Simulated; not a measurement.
Program: an electronic-structure code.

input.yaml

```yaml
accuracy: low
crystal:
  lattice:
    - [7.03385, 0.0, 0.0]
    - [0.0, 7.03385, 0.0]
    - [0.0, 0.0, 7.03385]
  atoms:
    - { symbol: "N", position: [0.93869358, 0.82846842, 0.10792531] }
    - { symbol: "N", position: [0.83812301, 0.90572279, 0.19823246] }
    - { symbol: "N", position: [0.058787, 0.90353464, 0.51313468] }
    - { symbol: "N", position: [-0.05086597, 0.92760787, 0.61961014] }
    - { symbol: "N", position: [0.05012854, 0.34974773, 0.905375] }
    - { symbol: "N", position: [-0.07475186, 0.33452732, 0.99382629] }
    - { symbol: "N", position: [0.29463258, 0.40791051, 0.44169181] }
    - { symbol: "N", position: [0.22420932, 0.31188829, 0.33920666] }
    - { symbol: "N", position: [0.51739502, 0.70255476, 0.03742446] }
    - { symbol: "N", position: [0.40043047, 0.70262326, 0.13785598] }
    - { symbol: "N", position: [0.5189741, 0.24236547, 0.85658267] }
    - { symbol: "N", position: [0.47371686, 0.08886677, 0.87128423] }
basis:
  ecutwfc: 420.0
kpoints:
  mp_grid: { grid: [1, 1, 1] }
hamiltonian:
  xc: pbe
  dispersion: d3bj
scf:
  occupations: { method: fermi_dirac, width: 0.05 }
  lower_state_search: "off"
  max_iter: 89
md:
  timestep: 1
  n_steps: 25
  ensemble: nvt_langevin
  temperature: 400.0
  initial_velocities: maxwell_boltzmann
  seed: 891353
  friction: 0.05
  pressure: 1.0
  fix_cell: [shape]
```

Command:

```bash
$ dft run input.yaml --threads 1 --pin off --max-ram 3072MiB --backend cpu --events-out ev --progress --plain --runs-dir out
```

Q: What does the program answer?

A: The program refused the input.

```
Error: 2 input errors — fix all and re-run
  1. invalid value for `md.pressure`: only applies to ensemble: npt_langevin — drop it or switch ensemble
  2. invalid value for `md.fix_cell`: only applies to ensemble: npt_langevin — drop it or switch ensemble
```

The PBE-D3(BJ) dynamics run behind this (12 atoms in its input) lasted 0.03 s of wall time on one thread of Intel Xeon Platinum 8259CL (Skylake/Cascade Lake). The host was shared, and the program was a development build.
